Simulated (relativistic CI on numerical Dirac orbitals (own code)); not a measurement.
Line list: Electric-dipole lines, Rf XXIV

These numbers are calculated, not measured: Dirac-Coulomb-Breit CI, separate exchange-only KLI orbitals for each configuration, model QED (radiative potential, 1s self-energy scaled to tabulated hydrogen-like ionisation energies), unscaled Slater integrals (own radial code, finite nucleus).

CI space (outside the closed core [Xe] 4f14): 5d10.5f.6s2, 5d10.5f2.6s, 5d10.5f.6s.6p, 5d10.6s2.6p, 5d10.5f.6s.6d, 5d10.6s.6p2, 5d10.6s2.5g, 5d9.5f2.6s2, 5d10.5f2.6d, 5d10.5f.6s.6f, 5d10.6s2.6d, 5d10.5f3, 5d9.5f4. Double excitations out of closed p, d and f shells are left out; levels of such configurations are missing from the list, as are those of other unlisted configurations, and high levels can miss mixing partners.

```csv
λ vac (nm),Lower,Upper,A (s⁻¹),E lower (cm⁻¹),E upper (cm⁻¹)
7.9063,5d10.5f.6s2 2F°_7/2 [2],5d10.6s2.5g 2G_9/2 [200],7.15e+10,37527,1302337
8.8147,5d10.5f.6s2 2F°_7/2 [2],5d10.6s2.6d 2D_5/2 [108],2.08e+11,37527,1171989
8.8838,5d10.5f2.6s 2H_9/2 [10],5d10.5f.6s.6d 2G°_7/2 [128],1.65e+11,94917,1220560
8.8852,5d10.5f2.6s 2I_11/2 [24],5d10.5f.6s.6d 2G°_9/2 [164],2.88e+11,141052,1266514
8.9041,5d10.5f2.6s 2G_9/2 [20],5d10.5f.6s.6d 2F°_7/2 [150],1.55e+11,127891,1250969
8.9066,5d10.5f2.6s 4H_11/2 [7],5d10.5f.6s.6d 4G°_9/2 [120],1.17e+11,81603,1204364
8.9395,5d10.5f2.6s 2I_11/2 [17],5d10.5f.6s.6d 2H°_9/2 [136],2.15e+11,115844,1234476
8.9402,5d10.5f2.6s 4H_9/2 [8],5d10.5f.6s.6d 4G°_7/2 [119],1.67e+11,85640,1204188
8.9632,5d10.5f2.6s 2I_13/2 [21],5d10.5f.6s.6d 2H°_11/2 [149],3.04e+11,134559,1250233
8.9666,5d10.5f2.6s 4H_13/2 [14],5d10.5f.6s.6d 4G°_11/2 [127],2.30e+11,102780,1218032
8.9822,5d10.5f.6s2 2F°_5/2 [1],5d10.6s2.6d 2D_3/2 [99],2.20e+11,0,1113313
9.0228,5d10.5f3 4I°_11/2 [26],5d10.5f2.6d 4H_9/2 [155],1.48e+11,147416,1255723
9.0577,5d10.5f3 2K°_13/2 [41],5d10.5f2.6d 4H_11/2 [196],2.52e+11,192709,1296740
9.0956,5d10.5f2.6s 4H_9/2 [4],5d10.5f.6s.6d 4H°_9/2 [105],7.20e+10,52429,1151862
9.1007,5d10.5f2.6s 4H_9/2 [4],5d10.5f.6s.6d 4G°_7/2 [104],2.60e+11,52429,1151245
9.1020,5d10.5f3 4I°_13/2 [31],5d10.5f2.6d 2I_11/2 [162],2.18e+11,166238,1264902
9.1239,5d10.5f2.6s 4H_7/2 [3],5d10.5f.6s.6d 4G°_5/2 [101],2.46e+11,44350,1140379
9.1244,5d10.5f2.6s 4H_7/2 [3],5d10.5f.6s.6d 4H°_7/2 [100],7.53e+10,44350,1140314
9.1268,5d10.5f2.6s 4H_11/2 [7],5d10.5f.6s.6d 4G°_9/2 [109],1.01e+11,81603,1177280
9.1379,5d10.5f3 2K°_15/2 [35],5d10.5f2.6d 2K_13/2 [173],1.95e+11,179108,1273449
9.1701,5d10.5f2.6s 4F_7/2 [9],5d10.5f.6s.6d 4F°_7/2 [110],1.02e+11,87182,1177688
9.1966,5d10.5f3 4I°_9/2 [18],5d10.5f2.6d 4H_7/2 [121],2.38e+11,117328,1204687
9.2198,5d10.5f2.6s 4F_5/2 [6],5d10.5f.6s.6d 4F°_5/2 [103],1.55e+11,64934,1149554
9.2314,5d10.5f2.6s 4F_3/2 [5],5d10.5f.6s.6d 4F°_3/2 [102],1.72e+11,58562,1141822
9.2793,5d10.5f3 4I°_9/2 [18],5d10.5f2.6d 4I_9/2 [114],1.48e+11,117328,1194991
11.327,5d10.6s2.6p 2P°_1/2 [55],5d10.6s2.6d 2D_3/2 [99],5.88e+11,230489,1113313
11.430,5d10.5f.6s.6p 4G_5/2 [66],5d10.5f.6s.6d 4H°_7/2 [100],3.36e+11,265431,1140314
11.574,5d10.5f.6s.6p 4G_7/2 [68],5d10.5f.6s.6d 4H°_9/2 [105],3.62e+11,287888,1151862
11.609,5d10.5f.6s.6p 2G_9/2 [74],5d10.5f.6s.6d 4H°_11/2 [113],3.38e+11,330218,1191598
11.613,5d10.5f.6s.6p 2G_7/2 [76],5d10.5f.6s.6d 2H°_9/2 [116],2.68e+11,337645,1198763
11.806,5d10.5f.6s.6p 2G_9/2 [74],5d10.5f.6s.6d 4G°_9/2 [109],2.18e+11,330218,1177280
13.921,5d10.5f.6s2 2F°_5/2 [1],5d10.5f.6s.6p 2D_3/2 [91],6.42e+10,0,718318
14.173,5d10.5f.6s2 2F°_7/2 [2],5d10.5f.6s.6p 2D_5/2 [94],2.03e+11,37527,743073
14.218,5d10.5f.6s2 2F°_5/2 [1],5d10.5f.6s.6p 2F_5/2 [90],5.13e+10,0,703332
14.239,5d10.5f.6s2 2F°_5/2 [1],5d10.5f.6s.6p 2D_3/2 [89],1.43e+11,0,702320
14.289,5d10.5f.6s2 2F°_5/2 [1],5d10.5f.6s.6p 2G_7/2 [88],1.95e+11,0,699857
14.299,5d10.5f.6s2 2F°_7/2 [2],5d10.5f.6s.6p 2G_9/2 [93],2.00e+11,37527,736875
14.471,5d10.5f.6s2 2F°_7/2 [2],5d10.5f.6s.6p 2F_7/2 [92],1.89e+11,37527,728550
14.597,5d10.5f.6s2 2F°_5/2 [1],5d10.5f.6s.6p 2F_5/2 [84],1.39e+11,0,685081
17.884,5d10.5f.6s.6p 2G_9/2 [87],5d10.5f.6s.6d 2H°_11/2 [149],1.38e+11,691079,1250233
17.893,5d10.5f.6s.6p 4G_9/2 [82],5d10.5f.6s.6d 4G°_11/2 [127],1.47e+11,659141,1218032
17.909,5d10.5f.6s.6p 4F_7/2 [79],5d10.5f.6s.6d 4G°_9/2 [120],1.10e+11,645982,1204364
18.015,5d10.5f.6s.6p 4G_11/2 [85],5d10.5f.6s.6d 4H°_13/2 [142],1.63e+11,688070,1243173
18.705,5d10.5f.6s.6p 2G_7/2 [88],5d10.5f.6s.6d 2H°_9/2 [136],1.28e+11,699857,1234476
18.770,5d10.5f.6s.6p 2G_9/2 [93],5d10.5f.6s.6d 2H°_11/2 [169],1.35e+11,736875,1269649
```

Terms are leading LS components. Brackets give the number of a level in order of energy, since labels repeat. The list gives strong lines, with weight on those to low levels, without lines whose two gauges differ by over a factor of 2.5, among the lowest 200 of 1385 levels, so that lines to higher ones, which can be the strongest, are missing. Levels whose partners in the same complex of configurations lie outside the list can be far off, and so can their lines. Rates are taken at the computed energies, electric ones in the length gauge.

At this charge transitions that keep the count of f electrons are usually good to a few per cent. Terms inside the open d or f shell come out 10 to 20 % too wide with unscaled integrals. Levels that differ in their count of f electrons can be misplaced by several ten thousand cm⁻¹, since the correlation energy of f electrons is missing or only estimated; rates across such gaps can be off by orders of magnitude.

LS names give the leading component of a level, which can be under half, so a name can repeat, a term be missing and a line seem to break the LS rules.

Run time: the run behind this took 1.3 s of wall time on one thread of Intel Xeon 6975P-C (Granite Rapids). The host was shared with other jobs, which can slow a run.
